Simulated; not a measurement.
Reaction (alkene loss): `CC(C)[O][GaH][F]` → `[OH][GaH][F]` + propene

Computed with an electronic-structure code on PBE0-D4/def2-TZVP structures; ΔE is electronic, products minus reactants. CCSD(T)/CBS adds triple-zeta CCSD(T) − MP2 to the extrapolated MP2 energy (def2 sets, frozen cores). Functionals use def2-TZVPP. For Ga outer-core shells are correlated without core-valence functions, which leaves a few kJ/mol of doubt a bond. Scalar relativity is left out up to krypton. Each species was taken in one conformer, which may not be the lowest.

Task: Is it downhill or uphill in electronic energy at CCSD(T)/CBS, and by how much? (Best estimate.)

Result: the program gave: Uphill: ΔE = +0.75 eV.

Task: What do these levels give: PBE-D4, r2SCAN, MP2/def2-TZVPP, HF/def2-QZVPP, MP2/def2-QZVPP, MP2/CBS(def2)? (Estimate.)

Result: the program gave: PBE-D4 0.82, r2SCAN 0.81, MP2/def2-TZVPP 0.80, HF/def2-QZVPP 0.47, MP2/def2-QZVPP 0.79, MP2/CBS(def2) 0.79 eV.

Largest T1 diagnostic among the species: 0.015.

The D4 term adds +0.22 eV with B3LYP and +0.12 eV with PBE0; it sums over pairs of atoms, weighted by their polarisabilities, and B3LYP, whose exchange is more repulsive, gets the larger term. From PBE to PBE0 (25 % exact exchange), in def2-TZVPP and without D4, ΔE moves by +0.10 eV. In def2-TZVPP, CCSD(T) changes the Hartree–Fock value by +0.28 eV (the triples alone add +0.02 eV) and MP2 changes it by +0.32 eV.

B3LYP here is the variant with VWN-RPA as its local correlation; programs differ in this.

Wall-clock times of runs on species here (5 to 14 atoms): PBE-D4/def2-TZVPP single point (3 runs), 1.1 to 2.9 s each on 2 threads, plus one NVIDIA H100 GPU for one of the runs; PBE0-D4/def2-TZVP vibrational analysis (2 runs), 38 to 46 s each on 2 threads. The processor was AMD EPYC 7R13 (where recorded). Some hosts and some GPUs were shared, so the times are rough. The program was a development build.
